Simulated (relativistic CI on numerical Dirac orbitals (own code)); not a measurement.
**What each ingredient does to the levels of Cm LXIII**

Base calculation: Dirac-Coulomb-Breit CI, separate exchange-only KLI orbitals for each configuration, a model potential for QED, unscaled Slater integrals.

CI space (outside the closed core [Ar] 3d10): 4s²4p⁴, 4s²4p³4d, 4s4p⁵, 4p⁶, 4s²4p³4f, 4s4p⁴4d, 4s4p⁴4f, 4s²4p²4d4f, 4s4p³4d², 4p⁵4d, 4p⁵4f, 4p⁴4d², 4p³4d³, 4p³4d²4f. Double excitations out of closed p, d and f shells are left out; levels of such configurations are missing from the list, as are those of other unlisted configurations, and high levels can miss mixing partners.

Variants: (1) Breit term removed; (2) one mean potential for all configurations. Shifts of the energy above 4s²4p⁴ ³P2, in eV, for the lowest level and the first level of each name with at least 55 % of one term (blank where a level changes its place among those of its configuration and J or its character, or is not in the variant):

```csv
Level,Base,Δ(1),Δ(2)
4s²4p⁴ ³P2,0.000,0.000,0.000
4s²4p⁴ ¹S0,14.575,-0.190,-0.002
4s²4p³4d ³P°0,237.227,+0.753,-0.062
4s²4p⁴ ³P1,384.961,+3.704,+0.003
4s²4p⁴ ¹D2,391.198,+3.835,+0.002
4s4p⁵ ³P°2,549.903,+0.988,+0.029
4s²4p³4f ³D1,594.712,+2.987,-0.297
4s²4p³4d ³G°5,699.439,+6.575,-0.074
4s²4p⁴ ³P0,781.705,+7.360,+0.005
4s4p⁴4d ³D1,804.764,+1.522,-0.040
4s4p⁴4d ³P0,812.837,+1.691,-0.039
```

At this charge energies of transitions that change n are usually good to better than 1 %, and those within a shell (Δn = 0) to a few per cent.

Ionisation energy from the two ground configurations alone: base 4238.9 eV; Breit term removed 4243.65 eV. The NIST ASD value (theoretical) is 4239 eV.

LS names give the leading component of a level, which can be under half, so a name can repeat, a term be missing and a line seem to break the LS rules.

Cost: 3 timed runs behind this needed 2.5 to 3 s of wall time each, on one thread of Arm Neoverse V1. The hosts were shared with other jobs, which can slow a run.
